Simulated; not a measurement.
A set of 12 reactions (substitution), with CCSD(T)/CBS values in kJ/mol:

| reaction | ΔE |
| --- | --- |
| `C#CN(C)CN` + `[SiH3]S` → `C#CS[SiH3]` + `CNCN` | 1.8 |
| `CC[SiH]1[AlH][SiH2]1` + H–F → `FC[SiH]1[AlH][SiH2]1` + CH₄ | 62.3 |
| `CNC(=N)O` + CH₃OH → `COC(=N)O` + CH₃NH₂ | 11.6 |
| `C=COCCO` + `N[SiH2]S` → `C=CS[SiH2]N` + `OCCO` | -6.6 |
| `CB[Se]CF` + `CC(O)(O)F` → `COC(C)(O)F` + `B[Se]CF` | 100.8 |
| `CC[O][Zn][Cl]` + `N[SiH2][AlH2]` → `CN[SiH2][AlH2]` + `C[O][Zn][Cl]` | 60.6 |
| `[CH3][SnH2][CH2][AlH2]` + HCl → `[CH3][SnH2][CH2]Cl` + `[AlH3]` | 94.9 |
| `C[Si](Cl)(Cl)Cl` + `OC(S)S` → `CSC(O)S` + `Cl[SiH](Cl)Cl` | 63.5 |
| `C[S][Sn][S]C` + `C=C1C=C1O` → `C=C1C=C1OC` + `C[S][Sn][SH]` | 7.5 |
| `F[Si](F)(F)CS` + `[OH][SnH3]` → `SC[O][SnH3]` + `F[SiH](F)F` | 64.6 |
| `C[O][Sn][CH3]` + `CO[SiH2]N` → `CN[SiH2]OC` + `[CH3][Sn][OH]` | -16.7 |
| `C[Te]C(C)=N` + `C[N](C)[Cd][SH]` → `C[S][Cd][N](C)C` + `C[Te]C=N` | 56.9 |

Gas-phase electronic energies from the program, PBE0-D4/def2-TZVP geometries. CCSD(T)/CBS adds triple-zeta CCSD(T) − MP2 to the extrapolated MP2 energy (def2 sets, frozen cores). This one scheme is used for every species. DFT in def2-TZVPP. B3LYP here is the variant with VWN-RPA as its local correlation; programs differ in this. Elements past krypton have def2 core potentials. For Cd, Se, Sn, Te outer-core shells are correlated without core-valence functions, which leaves a few kJ/mol of doubt a bond. Scalar relativity is left out up to krypton. Each species was taken in one conformer, which may not be the lowest.

(1) Give the mean, mean absolute and largest difference (level minus CCSD(T)/CBS, kJ/mol) for: PBE-D4, ωB97X-V, ωB97M-V, B2PLYP, r2SCAN, PBE0, B3LYP, MP2/def2-TZVPP, SCS-MP2/def2-TZVPP, CCSD(T)/def2-TZVPP, HF/def2-QZVPP, SCS-MP2/def2-QZVPP, HF/CBS(def2), MP2/CBS(def2). (Best estimate.)

The largest T1 diagnostic in the set is 0.017, for `C[O][Sn][CH3]` (customary mark 0.02).

CCSD(T)/CBS is a level of theory with its own doubt, and the functionals carry their triple-zeta basis error, so these figures describe this set and don't rank the functionals.

Answers

(1) The calculation gave: 
| level | mean | mean absolute | largest |
| --- | --- | --- | --- |
| PBE-D4 | -2.1 | 3.7 | -14.0 |
| ωB97X-V | -2.6 | 5.3 | -16.0 |
| ωB97M-V | -0.8 | 3.5 | -12.5 |
| B2PLYP | -2.3 | 3.8 | -15.2 |
| r2SCAN | -0.7 | 3.8 | -17.6 |
| PBE0 | -0.9 | 3.3 | -11.3 |
| B3LYP | -4.1 | 6.5 | -26.6 |
| MP2/def2-TZVPP | 1.5 | 2.2 | 8.5 |
| SCS-MP2/def2-TZVPP | -1.9 | 2.0 | -4.6 |
| CCSD(T)/def2-TZVPP | -0.8 | 1.9 | -4.2 |
| HF/def2-QZVPP | -4.9 | 9.8 | -25.7 |
| SCS-MP2/def2-QZVPP | -1.3 | 1.4 | -3.8 |
| HF/CBS(def2) | -4.9 | 9.8 | -25.7 |
| MP2/CBS(def2) | 2.3 | 3.9 | 11.5 |

Wall-clock times of runs on species here (2 to 15 atoms): PBE-D4/def2-TZVPP single point (48 runs), 0.2 to 15 s each on 2 to 4 threads, plus one NVIDIA H100 GPU for 6 of the runs; wB97X-V/def2-TZVPP single point (48 runs), 0.4 to 36 s each on 2 to 4 threads, plus one NVIDIA H100 GPU for 6 of the runs; MP2/def2-QZVPP single point (34 runs), 2.9 s to 2.2 min each on 2 to 4 threads, plus one NVIDIA H100 GPU for 6 of the runs; PBE0-D4/def2-TZVP vibrational analysis (27 runs), 1.2 s to 7.6 min each on 2 to 4 threads, plus one NVIDIA H100 GPU for 3 of the runs. They ran on various AMD EPYC, Arm Neoverse and Intel Xeon processors (where recorded). Some hosts and some GPUs were shared, so the times are rough. The program was a development build.
